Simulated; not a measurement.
Species: AlOH3, charge 0, singlet.
wB97X-D3(BJ)/def2-SVP geometry:
```xyz
5

O      0.9740    -0.5651     0.0788
Al    -0.3799     0.4703    -0.0106
H      0.8981    -1.5192    -0.0077
H     -1.9330     0.6284    -0.1960
H     -1.8184    -0.7025    -0.2885
```
Charge 0, spin multiplicity 1.

Hartree-Fock and MP2 correlation energies in hartree. Open shells are spin-unrestricted; no spin-orbit coupling. Cores are frozen in correlated methods. No relativity. The T1 diagnostic of H3AlO (saddle point or complex, singlet) reaches 0.024 in the sets run. The restricted determinant of H3AlO (saddle point or complex, singlet) is unstable towards broken spin symmetry in at least one set run.

```tsv
basis	X	E(HF)	E(corr, MP2)
cc-pV(T+d)Z	3	-318.46049	-0.35001
cc-pV(Q+d)Z	4	-318.47026	-0.37601
cc-pV(5+d)Z	5	-318.47245	withheld
```

### Question
Fit E(corr) = E∞ + A/X³ to X = 3 and 4, predict X = 5, and compare with the run.

### Answer
A = (-0.35001 - (-0.37601))/(1/27 - 1/64) = 1.2143; E∞ = -0.37601 - A/64 = -0.39498; at X = 5, E∞ + A/125 = -0.38527. The run gave -0.38677, 1.50 mEh below the prediction. The same form on X = 4 and 5 gives E∞ = -0.39806, 3.08 mEh below the first estimate.
